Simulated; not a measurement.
The same substitution along the group B, Al, Ga, In.

Isolated molecules relaxed with PBE0-D4/def2-TZVP; ΔE leaves out vibrations. CBS: MP2 limit from def2 TZ/QZ plus the TZ coupled-cluster correction, frozen cores. This one scheme is used for every species. Functionals use def2-TZVPP. def2 core potentials past Kr. For Ga, In, Se outer-core shells are correlated without core-valence functions, which leaves a few kJ/mol of doubt a bond. Scalar relativity is left out up to krypton. One conformer a species, not always the lowest.

```tsv
reaction	r2SCAN-D4 (kJ/mol)	ωB97M-V (kJ/mol)	ωB97X-V (kJ/mol)
`CB(N)O` + `OC[SeH]` → `C[Se]CO` + `NBO`	39	37	35
`[CH3][Al]([NH2])[OH]` + `OC[SeH]` → `C[Se]CO` + `[NH2][AlH][OH]`	40	38	35
`[CH3][Ga]([NH2])[OH]` + `OC[SeH]` → `C[Se]CO` + `[NH2][GaH][OH]`	30	29	27
`[CH3][In]([NH2])[OH]` + `OC[SeH]` → `C[Se]CO` + `[NH2][InH][OH]`	18	18	16
```

Question: Give the CCSD(T)/CBS values in the same order. (Estimate.)

Answer: The calculation gave: 35, 37, 33, 23 kJ/mol.

Largest T1 diagnostic: 0.016, for `[NH2][InH][OH]`.

Wall-clock times of runs on species here (7 to 10 atoms): PBE0-D4/def2-TZVPP single point (10 runs), 1.7 to 2.8 s each; PBE0-D4/def2-TZVP vibrational analysis (9 runs), 55 s to 2.7 min each. They ran on 2 to 4 threads of various AMD EPYC, Arm Neoverse and Intel Xeon processors (where recorded). Some hosts were shared, and the program was a development build.
